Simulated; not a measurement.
A set of 12 reactions (redistribution), with CCSD(T)/CBS values in kJ/mol:

```
                                                                         reaction     ΔE
`C[SiH2]O[SiH3]` + `[CH3][Al]([CH3])[Cl]` → `C[SiH2][Al]([CH3])[Cl]` + `CO[SiH3]`  214.9
  `[OH][AlH][CH2]O[SiH3]` + `CO[SiH2]OC` → `CO[SiH2]O[SiH3]` + `CO[CH2][AlH][OH]`  -26.3
                              `BSC` + `C[SiH2]B[SiH3]` → `CSB[SiH3]` + `B[SiH2]C`    0.8
             `N[AsH][SiH3]` + `C[NH][AlH][NH2]` → `CN[AsH]N` + `[NH2][AlH][SiH3]`  119.6
      `[CH3][AlH][C]#N` + `N[Si]1(F)C=N1` → `[CH3][Al]([F])[C]#N` + `N[SiH]1C=N1`  -53.2
                                        `CSB(O)Cl` + `OBCF` → `CSB(O)CF` + `OBCl`   -3.1
                  `C[SiH2]O[SiH3]` + `BCN[SiH3]` → `BCN[SiH2]C` + `[SiH3]O[SiH3]`    3.8
              `CB[SiH2]Cl` + `B[S][GaH][SiH3]` → `BS[SiH2]BC` + `[SiH3][GaH][Cl]`    1.0
                  `FBO[SiH3]` + `C[BH][GeH2][CH3]` → `C[BH][GeH2][SiH3]` + `COBF`  140.3
          `O[Si](O)(F)Cl` + `[CH3][GeH2][F]` → `O[Si](O)(F)F` + `[CH3][GeH2][Cl]`  -71.8
             `CC(=O)OB(F)F` + `C[SiH2][SiH2]O` → `CC(=O)OBF` + `C[SiH2][SiH](O)F`  -24.8
              `O=C([SiH3])[SeH]` + `B[SiH2]CS` → `B[SiH2]C[SiH3]` + `O=C(S)[SeH]`  -52.4
```

Program: an electronic-structure code. Geometries: PBE0-D4/def2-TZVP. ΔE: electronic, gas phase. CBS: MP2 limit from def2 TZ/QZ plus the TZ coupled-cluster correction, frozen cores. This one scheme is used for every species. DFT in def2-TZVPP. B3LYP here is the variant with VWN-RPA as its local correlation; programs differ in this. For As, Ga, Ge, Se outer-core shells are correlated without core-valence functions, which leaves a few kJ/mol of doubt a bond. Scalar relativity is left out up to krypton. Each species was taken in one conformer, which may not be the lowest.

(1) Give the mean, mean absolute and largest difference (level minus CCSD(T)/CBS, kJ/mol) for: PBE-D4, r2SCAN-D4, PBE0-D4, B3LYP-D4, ωB97M-V, B2PLYP, r2SCAN, B3LYP, MP2/def2-TZVPP, SCS-MP2/def2-TZVPP, CCSD/def2-TZVPP, HF/def2-QZVPP, MP2/def2-QZVPP, MP2/CBS(def2). (Best estimate.)

The largest T1 diagnostic in the set is 0.015, for `O=C([SiH3])[SeH]` (customary mark 0.02).

CCSD(T)/CBS is a level of theory with its own doubt, and the functionals carry their triple-zeta basis error, so these figures describe this set and don't rank the functionals.

## Answers

(1) The program gave:
| level | mean | mean absolute | largest |
| --- | --- | --- | --- |
| PBE-D4 | -4.7 | 9.5 | -29.6 |
| r2SCAN-D4 | -1.0 | 4.1 | -10.6 |
| PBE0-D4 | -2.8 | 6.5 | -19.7 |
| B3LYP-D4 | -1.0 | 2.9 | -9.1 |
| ωB97M-V | 1.3 | 2.5 | 4.7 |
| B2PLYP | -0.2 | 1.3 | -2.6 |
| r2SCAN | -0.9 | 3.9 | -10.2 |
| B3LYP | -1.1 | 2.9 | -7.6 |
| MP2/def2-TZVPP | 1.1 | 3.3 | 10.1 |
| SCS-MP2/def2-TZVPP | 1.0 | 2.3 | 9.7 |
| CCSD/def2-TZVPP | 0.1 | 1.7 | 5.5 |
| HF/def2-QZVPP | 2.9 | 6.8 | 16.1 |
| MP2/def2-QZVPP | 1.5 | 3.9 | 13.3 |
| MP2/CBS(def2) | 1.7 | 4.3 | 14.4 |

Wall-clock times of runs on species here (5 to 15 atoms): PBE-D4/def2-TZVPP single point (47 runs), 0.9 to 6.5 s each on 2 to 4 threads; r2SCAN-D4/def2-TZVPP single point (47 runs), 1.6 to 12 s each on 2 to 4 threads; B97M-V/def2-TZVPP single point (35 runs), 2.3 to 22 s each on 2 to 4 threads; MP2/def2-QZVPP single point (42 runs), 7 to 50 s each on 2 to 4 threads, plus one NVIDIA H100 GPU for one of the runs; PBE0-D4/def2-TZVP relaxation (47 runs), 6.5 s to 2.6 min each on 2 to 4 threads, plus one NVIDIA H100 GPU for 2 of the runs; PBE0-D4/def2-TZVP vibrational analysis (35 runs), 40 s to 6.1 min each on 2 to 4 threads, plus one NVIDIA H100 GPU for one of the runs. They ran on various AMD EPYC, Arm Neoverse and Intel Xeon processors (where recorded). Some hosts and some GPUs were shared, and the program was a development build.
